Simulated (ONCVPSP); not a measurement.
# Building the ONCV potential for actinium (PBEsol, non-relativistic).

- Element: Ac
- Generator: ONCVPSP 4.0.1
- Type: optimised norm-conserving Vanderbilt (ONCV)
- Functional: PBEsol
- Relativity: non-relativistic
- Frozen core: [Xe] 4f14 5d10 6s2
- Valence charge: 9
- Reference configuration: 6p6 6d1 7s1 (charge +1)
- Partial waves: 7s: rc 3.05 bohr, ncon 4, nbas 7, qcut 2.1 1/bohr, 3 projectors, debl 3.4 Ha; 6p: rc 2.35 bohr, ncon 4, nbas 9, qcut 3.4 1/bohr, 2 projectors, debl 3.8 Ha; 6d: rc 3.50 bohr, ncon 4, nbas 9, qcut 4.1 1/bohr, 2 projectors, debl 0.7 Ha; f scattering state at 0.39 Ha: rc 2.35 bohr, ncon 3, nbas 6, qcut 5.3 1/bohr, local
- Local potential: the f channel
- Core correction: polynomial model core, fcfact 0.35

All-electron outer shells of the reference configuration (PBEsol, non-relativistic, ld1.x):

```csv
shell,level (eV),outermost node (bohr),outermost maximum (bohr)
6p,-25.51,0.99,1.82
6d,-8.68,1.15,2.43
7s,-7.59,2.12,4.00
```

(1) Does the generator finish with these settings?

Results:

(1) No. ONCVPSP 4.0.1 stopped with "optimize: ERROR ps0norm > uunorm, code will stop": the continuity conditions at rc already need more norm inside rc than the all-electron wave has, so norm conservation cannot be met. It happened in the s channel.

Cost: the ONCVPSP run behind this lasted 1.2 s of wall time on one thread (processor not recorded).
